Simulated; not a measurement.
`BO[SiH](C)F` + H₂O → `C[SiH](O)F` + `BO`  (formal hydrolysis of the Si–O bond)

Gas-phase electronic energies from the program, PBE0-D4/def2-TZVP geometries. CBS: MP2 limit from def2 TZ/QZ plus the TZ coupled-cluster correction, frozen cores. This one scheme is used for every species. DFT in def2-TZVPP. Each species was taken in one conformer, which may not be the lowest.

`BO[SiH](C)F`:

```xyz
11

B     0.805   -0.813   -1.991
O    -0.077   -0.495   -1.021
Si   -0.082    0.682    0.133
C    -0.701   -0.028    1.714
F    -1.086    1.813   -0.370
H     0.532   -1.719   -2.726
H     1.835   -0.199   -2.093
H     1.263    1.294    0.221
H    -1.691   -0.470    1.575
H    -0.026   -0.808    2.075
H    -0.773    0.744    2.483
```

H₂O:

Cartesian coordinates in Å:
```
O -0.137 -0.276 -0.238
H 0.595 0.323 -0.399
H -0.458 -0.047 0.637
```

`C[SiH](O)F`:

```xyz
9

C     1.126   -0.223   -0.132
Si   -0.677    0.143   -0.333
O    -1.561   -0.237    0.988
F    -0.810    1.709   -0.639
H     1.675    0.043   -1.039
H     1.284   -1.286    0.064
H     1.558    0.345    0.697
H    -1.310   -0.586   -1.450
H    -1.284    0.092    1.843
```

`BO`:

Z-matrix (Å, degrees):
```
B
O 1 1.348
H 1 1.196 2 116.8
H 1 1.202 2 120.7 3 -180.0
H 2 0.961 1 113.5 3 180.0
```

| level | ΔE (kJ/mol) |
| --- | --- |
| PBE0-D4 | -8.2 |
| ωB97X-V | -8.2 |
| B2PLYP | -9.1 |
| r2SCAN | -10.1 |
| PBE0 | -10.7 |
| HF/def2-TZVPP | -4.4 |
| HF/CBS(def2) | -2.9 |
| CCSD/CBS(def2) | -2.9 |

What does CCSD(T)/CBS give? (Best estimate.)

Computed: -3.3 kJ/mol. The listed levels differ from it by -4.9, -4.9, -5.8, -6.8, -7.4, -1.1, 0.4, 0.4 kJ/mol.

Largest T1 diagnostic among the species: 0.014.

From PBE to PBE0 (25 % exact exchange), in def2-TZVPP and without D4, ΔE moves by +3.0 kJ/mol. The D4 term adds +4.2 kJ/mol with B3LYP and +2.4 kJ/mol with PBE0; it sums over pairs of atoms, weighted by their polarisabilities, and B3LYP, whose exchange is more repulsive, gets the larger term.

B3LYP here is the variant with VWN-RPA as its local correlation; programs differ in this.

CCSD(T)/CBS has its own doubt, a few kJ/mol and more with outer-core shells, so smaller differences from it don't rank the levels.

Wall-clock times of runs on species here (3 to 11 atoms): PBE0-D4/def2-TZVPP single point (4 runs), 0.2 to 2.5 s each on 2 to 4 threads; wB97X-V/def2-TZVPP single point (4 runs), 0.5 to 6.5 s each on 2 to 4 threads; PBE0-D4/def2-TZVP vibrational analysis (3 runs), 0.8 s to 1.8 min each on 2 threads; PBE0-D4/def2-TZVP relaxation (4 runs), 0.8 to 36 s each on 2 to 4 threads; CCSD(T)/def2-TZVPP single point (4 runs), 0.3 s to 2.3 min each on 2 to 4 threads. The processor was Arm Neoverse V2 (where recorded). Some hosts were shared, so the times are rough. The program was a development build.
